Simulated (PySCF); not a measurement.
A made-up structure of CHBSSe, singlet:

```
5
angstrom
Se -0.3262 0.5340 -1.4114
C -0.5586 -0.2523 0.1880
B 0.8044 0.2735 -0.0782
S -1.8446 -1.0302 1.0677
H 1.9253 0.4678 0.2341
```

It is relaxed with PBE-D4/def2-SVP and then PBE0-D4/def2-TZVP (PySCF 2.14 with density fitting (its default auxiliary sets; JK sets also for MP2 and CCSD(T))). Atoms count as bonded within 1.22 times the sum of their covalent radii (H–H: 0.88 Å). The end point is not checked to be a true minimum.

**Question.** Does its bonding change? (Judge from chemistry; the calculation decides.)

**Answer.** By the calculation: No: no bond forms or breaks.

Where it ends: The first stage lowers the energy by 0.96 eV in 10 steps. It ends as CHBSSe ([S][C]1[BH][Se]1):
```
atom    x (Å)    y (Å)    z (Å)
 Se1  -0.4508   0.4873  -1.5680
  C2  -0.5298  -0.3033   0.3295
  B3   0.7579   0.2701  -0.1303
  S4  -1.6392  -0.9932   1.2101
  H5   1.8836   0.4961   0.1490
```

Labels in which every atom is bracketed show which atoms are joined, not bond orders.

For scale, one of the runs: PBE0-D4/def2-TZVP relaxation, 153 basis functions, launched by `OMP_NUM_THREADS=2 python run.py`. Hardware: 2 CPU threads of an Arm Neoverse V1, shared host. Wall time 110 s; peak host memory 1.4 GiB.
